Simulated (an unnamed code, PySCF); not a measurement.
Molecule: C$_{4}$H$_{8}$O, charge 0, multiplicity 1. SMILES: CC(C)C=O
Structure (B3LYP-D3(BJ)/def2-TZVP (unnamed code) minimum search):
```xyz
13

C     -0.9868    -1.0345    -0.5714
C      0.2349    -0.1271    -0.5322
C      1.5114    -0.8618    -0.0973
C      0.0326     1.0792     0.3547
O     -0.9610     1.3209     0.9886
H     -1.1896    -1.4491     0.4171
H     -1.8755    -0.4871    -0.8844
H     -0.8250    -1.8619    -1.2638
H      0.4211     0.2867    -1.5337
H      1.7453    -1.6630    -0.7989
H      2.3703    -0.1888    -0.0571
H      1.3812    -1.3061     0.8917
H      0.9065     1.7668     0.3973
```

Harmonic wavenumbers (cm⁻¹) at HF/6-31G* (unnamed code, at its own minimum) and at B3LYP-D3(BJ)/def2-TZVP (PySCF, at the structure above). 6-31G* holds six Cartesian d functions. Modes are numbered in rising order, 33 in all, and paired by that order; shown are modes over 250 cm⁻¹ that lie over 6 % from every other mode at both levels, one of each degenerate set, at most eight drawn at random. The second level is harmonic too, so this factor is not the one that brings values to measured fundamentals.

| mode | HF/6-31G* (x) | B3LYP-D3(BJ)/def2-TZVP (y) |
|---|---|---|
| 4 | 297 | 274 |
| 5 | 369 | 345 |
| 6 | 429 | 402 |
| 8 | 852 | 798 |
| 25 | 2024 | 1805 |

Fit one scale factor, y = λ·x, by least squares, and use it for mode 7, which lies at 691 cm⁻¹ at HF/6-31G*.

λ = Σxy/Σx² = 4714357/5230891 = 0.9013; the rows scatter about it by 18 cm⁻¹ (root mean square). Prediction for mode 7: 623 cm⁻¹. The wavenumber at B3LYP-D3(BJ)/def2-TZVP is 643 cm⁻¹, so the fit misses by -20 cm⁻¹, against +48 cm⁻¹ without it. The fit is meant for this molecule alone.
